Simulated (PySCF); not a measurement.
## Calculated properties of RuCp(CO)2(OH), `[O+]#[C-]->[Ru+]1234([OH])(<-[C-]#[O+])<-[cH]5[cH]->1[cH]->2[cH-]->3[cH]->45`

Compound: RuCp(CO)2(OH), C7H6O3Ru (singlet state).
Bonds: Ru1–C2, Ru1–C3, Ru1–C4, Ru1–C5, Ru1–C6, Ru1–C12, Ru1–C14, Ru1–O16, C2–C3, C2–C6, C3–C4, C4–C5, C5–C6, C12–O13, C14–O15. Hydrogens: H7 on C2; H8 on C3; H9 on C4; H10 on C5; H11 on C6; H17 on O16.

PBE0-D3(BJ)/def2-SVP geometry optimisation, gas phase, def2 core potentials past Kr (PySCF):

```
Rotational constants A, B, C : 1.263, 0.943, 0.791 GHz
```

**PBE0/def2-SVPD ground state and vertical TDDFT (core frozen in the response) (PySCF)**

```
Dipole moment                                          : 3.57 D
HOMO energy                                            : -6.06 eV
LUMO energy                                            : -1.17 eV
HOMO–LUMO gap                                          : 4.89 eV
Lowest singlet excitation                              : 2.98 eV (417 nm, f = 0.000)
Strongest line among the 10 lowest singlet transitions : S9 at 4.99 eV (249 nm, f = 0.023)
Lowest triplet excitation (Tamm–Dancoff)               : 2.49 eV
Static isotropic polarisability                        : 119.0 au
```

**B3LYP/pcSseg-1 (def2-TZVP on Ru) ground state and GIAO shieldings (PySCF)**

```
13C chemical shifts (computed TMS as zero) by class : 225.4 (C12/C14), 95.8 (C2/C3/C4/C5/C6) ppm
1H chemical shifts (computed TMS as zero) by class  : 5.06 (H7/H8/H9/H10/H11), -5.59 (H17) ppm
```

Monoisotopic mass from the formula: 239.9360 u.

1 of the 10 computed singlets lies in the visible range (750 to 380 nm, 1.65 to 3.26 eV), with an oscillator strength of 0.000. The principal polarisabilities are 101.4, 117.7 and 138.0 au; their mean is the isotropic value. The dipole equals about 11.9 × 10⁻³⁰ C·m (1 D = 3.33564 × 10⁻³⁰ C·m). The largest Löwdin shares of the HOMO are 0.46 on O16, 0.30 on Ru1, 0.05 on C4 and 0.05 on C2. S1 lies 1.91 eV below the HOMO–LUMO gap; its leading configuration is HOMO→LUMO, weight 0.96. The 10 singlets span 2.98 to 5.08 eV, and their oscillator strengths add up to 0.05. The rotational constants make it an asymmetric top with κ = (2B − A − C)/(A − C) = -0.36, nearer the prolate limit (−1). The largest Löwdin shares of the LUMO are 0.43 on Ru1, 0.17 on O16 and 0.13 on C3.

Atoms past krypton carry effective core potentials; spin–orbit coupling is left out. Atoms bound to Ru lack the heavy atom's spin–orbit term in their shielding, so their NMR values are less reliable. NMR classes are plain means over equivalent atoms (diastereotopic ones count apart unless rotation or inversion swaps them), as if these changed places fast; in this geometry the members of some classes differ.

Wall-clock times with 17 atoms in the input: B3LYP/pcSseg-1 Ru:def2-TZVP NMR shielding, 2.8 min; TDDFT PBE0/def2-SVPD, 6 min; PBE0-D3(BJ)/def2-SVP geometry optimisation, 27 min. They ran on one thread of Intel Xeon at 2.5 GHz. This isn't a like-for-like benchmark. The hosts were shared, so the times are rough.
